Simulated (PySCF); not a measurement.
## Vibration and rotation of AtCl⁺

UHF-CCSD(T) constants of AtCl⁺, ²Π (doublet), unpaired electrons π ↑ (At def2-SVP with ECP60, Cl def2-SVP; scalar-relativistic core potentials (PySCF 2.14); masses 209.9871 and 34.9689 u):

```
ωe              : 365.4 cm⁻¹
ωexe            : 1.36 cm⁻¹
Be              : 0.096087 cm⁻¹
αe              : 0.000411 cm⁻¹
D (centrifugal) : 2.66e-08 cm⁻¹
```

Question: Give the vibrational terms G(v) and spacings up to v = 6.

Answer: G(v) = ωe(v+½) − ωexe(v+½)².

```csv
v,G(v) (cm⁻¹),G(v) − G(v−1),Bv (cm⁻¹)
0,182.4,,0.09588
1,545.0,362.7,0.09547
2,905.0,360.0,0.09506
3,1262.2,357.2,0.09465
4,1616.8,354.5,0.09424
5,1968.6,351.8,0.09383
6,2317.6,349.1,0.09342
```

Correlated steps freeze 9 core orbitals. Spin–orbit coupling is left out, which matters for elements this heavy, above all for dissociation energies. The state is the lowest determinant that a PBE0 search found; another state may lie lower at other levels.
